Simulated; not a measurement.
Correlation energies from several functionals, in hartree. Species: Sn4+ [Kr] 4d10; Eu2+ [Xe] 4f7; Mc [Rn] 5f14 6d10 7s2 7p3; At2+ [Hg] 6p3; F2+ [He] 2s2 2p3. Calculated with a radial shooting solver on a logarithmic mesh with Libxc functionals: non-relativistic Kohn-Sham, PBE, spin-polarised, spherical densities, point nucleus. Every spin shell is full or empty, so the densities are truly spherical. Functionals are evaluated on that one density, not self-consistently.

| functional | Sn4+ | Eu2+ | Mc | At2+ | F2+ |
|---|---|---|---|---|---|
| PW92 | -4.5805 | -6.1122 | -12.518 | -8.7635 | -0.48652 |
| Chachiyo | -4.5225 | -6.0302 | -12.395 | -8.6691 | -0.47055 |
| PBE | -2.5474 | -3.4902 | -7.6186 | -5.1650 | -0.19438 |
| P86 | -2.8795 | -3.9385 | -8.5161 | -5.8032 | -0.21431 |
| AM05 | -4.2724 | -5.7268 | -11.885 | -8.2699 | -0.43483 |
| OP (B88) | -2.3539 | -3.1279 | -6.3060 | -4.4407 | -0.22042 |
| revTPSS | -2.5757 | -3.5257 | -7.6634 | -5.2024 | -0.20707 |
| r2SCAN | -2.5316 | -3.5356 | -7.6711 | -5.2107 | -0.19733 |
| B95 | -3.1235 | -4.3116 | -9.5406 | -6.4295 | -0.22197 |

Time and hardware: 5 timed runs behind this took 0.22 to 0.76 s of wall time each (median 0.57 s), on one thread (processor not recorded).
